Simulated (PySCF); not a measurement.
From one molecule to another.

First species: Trifluorosilane, F3HSi.
InChI=1S/F3HSi/c1-4(2)3/h4H

Second species: C2H11NSi2.
SMILES with atom numbers: `[CH3:1][SiH:2]([CH3:3])[SiH2:4][NH2:5]` (hydrogens: H6, H7, H8 on C1; H9 on Si2; H10, H11, H12 on C3; H13, H14 on Si4; H15, H16 on N5)

Levels: CAM-B3LYP/def2-SVPD for dipole moment, HOMO energy, LUMO energy, HOMO–LUMO gap, static isotropic polarisability and electronic spatial extent ⟨r²⟩ about the centre of nuclear charge; TDDFT CAM-B3LYP/def2-SVPD for lowest singlet excitation; TDA CAM-B3LYP/def2-SVPD for lowest triplet excitation (Tamm–Dancoff); ΔSCF CAM-B3LYP/def2-SVPD for vertical ionisation energy. Geometries: PBE0-D3(BJ)/def2-SVP. Each species is one conformer at its optimised geometry, gas phase, non-relativistic unless stated. Electronic properties by PySCF.

The conformers computed, where there is a choice (atom-mapped SMILES and torsion angles):
- `[CH3:1][SiH:2]([CH3:3])[SiH2:4][NH2:5]`: C1–Si2–Si4–N5 60°, H–N5–Si4–Si2 -169°, H–N5–Si4–Si2 55°

(1) Which of the two has the higher S1 energy, and by how much?

(2) Which has the higher HOMO–LUMO gap?

(3) Which of the two has the higher T1 energy, and by how much?

(4) Which has the higher HOMO energy?

(5) Which has the higher LUMO energy?

(6) Which has the higher static isotropic polarisability?

(7) Which of the two has the higher dipole moment, and by how much?

(8) Which of the two has the higher vertical ionisation energy, and by how much?

Results:

(1) The first: 10.66 eV against 5.92 eV, a difference of 4.74 eV.

(2) The first: 14.05 eV against 9.21 eV, a difference of 4.84 eV.

(3) The first: 9.67 eV against 5.51 eV, a difference of 4.16 eV.

(4) The second: -8.45 eV against -12.96 eV, a difference of 4.51 eV.

(5) The first: 1.09 eV against 0.76 eV, a difference of 0.33 eV.

(6) The second: 90.7 au against 24.5 au, a difference of 66.2 au.

(7) The first: 1.66 D against 1.35 D, a difference of 0.31 D.

(8) The first: 14.48 eV against 9.19 eV, a difference of 5.29 eV.

On the first: The principal polarisabilities are 24.3, 24.3 and 24.7 au; their mean is the isotropic value. In atomic units the dipole is 0.65 e·bohr (1 au = 2.5417 D).

On the second: In atomic units the dipole is 0.53 e·bohr (1 au = 2.5417 D). In wavenumbers S1 is 47700 cm⁻¹ (1 eV = 8065.54 cm⁻¹).

Time and hardware: of two timed runs behind this (TDDFT CAM-B3LYP/def2-SVPD; inputs of 5 to 16 atoms), the shorter took 13 s of wall time and the longer 1.8 min, on one thread of Arm Neoverse V2 (where recorded). Some hosts were shared, so the times are rough.
